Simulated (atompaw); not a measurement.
**Ra (Z = 88): one change to a PAW (atompaw) potential, before and after**

* Element: radium
* Generator: atompaw 4.2.0.5
* Type: PAW
* Functional: PBEsol
* Relativity: scalar-relativistic
* Frozen core: [Xe] 4f14 5d10
* Valence charge: 10
* Reference configuration: 6s2 6p6 6d0 7s1 7p0 (charge +1)
* Partial waves: 6s (bound); 7s (bound); 6p (bound); 7p (bound, empty); 6d (bound, empty); 6d channel at 0.1 Ry
* Local potential: bessel scheme, radius 2.15 bohr
* Core correction: smooth core density matched at 2.75 bohr
* Augmentation charge: sinc compensation charge, radius 2.90 bohr; PAW radius 3.00 bohr; waves and projectors: bloechl

All-electron outer shells of the reference configuration (PBEsol, scalar-relativistic, ld1.x):

```csv
shell,level (eV),outermost node (bohr),outermost maximum (bohr)
5d,-74.91,0.46,0.88
6s,-40.73,0.86,1.51
6p,-22.24,0.98,1.84
7s,-7.71,1.98,3.80
6d,-6.13,1.22,2.82
7p,-4.62,2.50,5.07
```

Change: local potential bessel scheme, radius 2.76 bohr.

Cutoffs: the cutoffs (Ry, on a coarse ladder) from which the occupation-weighted sum of valence levels, in a spherical-Bessel basis at the reference potential, stays within 10 and 1 mRy of its value at 400 Ry; they do not see the model core or the augmentation charge, which bear on the density cutoff.

Task: What does the change do?

Result: The potential gets harder (10 Ry and 12 Ry → 12 Ry and 15 Ry); neither file shows a bound ghost.

```csv
quantity,base,changed
"cutoff, loose",10 Ry,12 Ry
"cutoff, tight",12 Ry,15 Ry
loose cutoff by channel (10 mRy a level),"s 8 Ry, p 8 Ry","s 8 Ry, p 10 Ry"
bound ghosts,none,none
s: phases at 3.02 bohr within 0.05 rad from the reference energy up to (Ry; the scan ends near 5),3.0,3.8
p: phases at 3.02 bohr within 0.05 rad from the reference energy up to (Ry; the scan ends near 5),to the end of the scan,to the end of the scan
d: phases at 3.02 bohr within 0.05 rad from the reference energy up to (Ry; the scan ends near 5),0.4,0.5
lowest overlap eigenvalue by channel,"s 0.39, p 0.57, d 0.00","s 0.35, p 0.51, d 0.00"
```

 The cutoffs see the waves, projectors and local potential, not the compensation charge or the core.

Cost: of two timed runs behind this, the shorter took 9.4 s of wall time and the longer 9.7 s, on one thread (processor not recorded).
